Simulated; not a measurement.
Np L, configuration [Kr] 4d8.

Calculated with a radial shooting solver on a logarithmic mesh with Libxc functionals: Dirac Kohn-Sham, PBE, spin-unpolarised, spherical densities, finite nucleus; open shells fill j = l - 1/2 first; Fermi nuclear charge, rms radius 5.7436 fm.

Energy parts (hartree):
total: -27208.3126
kinetic: 33832.0652
electron-nucleus: -66452.1233
Hartree: 5801.0852
exchange-correlation: -389.3398

Orbitals (lengths in bohr, moments of r in powers of bohr; <r^-3> diverges for s and p1/2; r(90%) holds 90 % of the orbital's charge):
\begin{tabular}{lrrrrrrr}
orbital & occ. & eigenvalue (hartree) & <r^-3> & r(90%) & <r^4> & <1/r> & small-component weight \\ \hline
1s1/2 & 2 & -4451.156 & - & 0.0249 & 1.853e-07 & 124.8 & 1.30e-01 \\
2s1/2 & 2 & -906.0841 & - & 0.0881 & 0.00002498 & 31.65 & 3.08e-02 \\
2p1/2 & 2 & -878.0144 & - & 0.0762 & 0.00001421 & 31.64 & 3.10e-02 \\
2p3/2 & 4 & -729.5808 & 36760 & 0.0899 & 0.00002730 & 23.08 & 2.61e-02 \\
3s1/2 & 2 & -293.4076 & - & 0.212 & 0.0008551 & 11.61 & 1.08e-02 \\
3p1/2 & 2 & -280.6934 & - & 0.204 & 0.0007202 & 11.52 & 1.07e-02 \\
3p3/2 & 4 & -245.7279 & 9383 & 0.228 & 0.001138 & 9.268 & 9.34e-03 \\
3d3/2 & 4 & -225.6975 & 1665 & 0.204 & 0.0007108 & 9.145 & 9.17e-03 \\
3d5/2 & 6 & -218.6182 & 1276 & 0.210 & 0.0008087 & 8.698 & 8.83e-03 \\
4s1/2 & 2 & -130.2773 & - & 0.418 & 0.01333 & 5.382 & 4.56e-03 \\
4p1/2 & 2 & -124.5565 & - & 0.416 & 0.01297 & 5.299 & 4.48e-03 \\
4p3/2 & 4 & -113.4999 & 3072 & 0.454 & 0.01840 & 4.527 & 4.02e-03 \\
4d3/2 & 4 & -104.6048 & 540.3 & 0.446 & 0.01676 & 4.399 & 3.84e-03 \\
4d5/2 & 4 & -102.3852 & 407.4 & 0.456 & 0.01833 & 4.244 & 3.73e-03 \\
\end{tabular}

The highest occupied level is 4d5/2 at -2786.0 eV. For comparison, the ionisation energy in NIST's Atomic Spectra Database is 2817 eV (theoretical). In exact Kohn-Sham theory the highest level is minus the ionisation energy; the functional's error, spin-orbit coupling or QED terms that a run lacks, the filling of open shells and the uncertainty of a tabulated value can all part the two. Summed over all electrons, <r^2> = 2.156 bohr^2, which gives a Langevin (diamagnetic) susceptibility term of -1.71 x 10^-6 cm^3/mol. The density falls to 0.001 e/bohr^3 at r = 0.88 bohr. The electron density at the nucleus is 6.75e+06 e/bohr^3.

Beside tabulated values, note that spin-unpolarised runs miss the spin-polarisation part of the exchange energy of open shells.

Run time: the run behind this took 0.12 s of wall time on one thread (processor not recorded).
